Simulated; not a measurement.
Al3+, configuration [Ne].

Method: scalar-relativistic Kohn-Sham, r2SCAN, spin-polarised, spherical densities, finite nucleus; meta-GGA in the generalised Kohn-Sham scheme; Fermi nuclear charge, rms radius 3.061 fm; computed with a radial shooting solver on a logarithmic mesh with Libxc functionals.

Energy parts (eV):
| part | energy |
|---|---|
| total | -6553.942 |
| kinetic | 6567.629 |
| electron-nucleus | -15325.631 |
| Hartree | 2690.268 |
| exchange-correlation | -486.207 |

Orbitals (lengths in bohr, moments of r in powers of bohr; <r^-3> diverges for s and p1/2; r(90%) holds 90 % of the orbital's charge):
| orbital | occ. | eigenvalue (eV) | <r^-3> | <1/r> | <r> | r(90%) |
|---|---|---|---|---|---|---|
| 1s | 2 | -1556.823 | - | 12.63 | 0.1202 | 0.215 |
| 2s | 2 | -146.0783 | - | 2.356 | 0.6211 | 0.981 |
| 2p | 6 | -105.7401 | 36.18 | 2.224 | 0.5958 | 1.00 |

The highest occupied level is 2p at -105.74 eV. The electron density at the nucleus is 1498 e/bohr^3 (large components only). Summed over all electrons, <r^2> = 3.648 bohr^2, which gives a Langevin (diamagnetic) susceptibility term of -2.89 x 10^-6 cm^3/mol. The density falls to 0.001 e/bohr^3 at r = 1.96 bohr.

The calculation behind this took 0.1 s of wall time on one thread (processor not recorded).
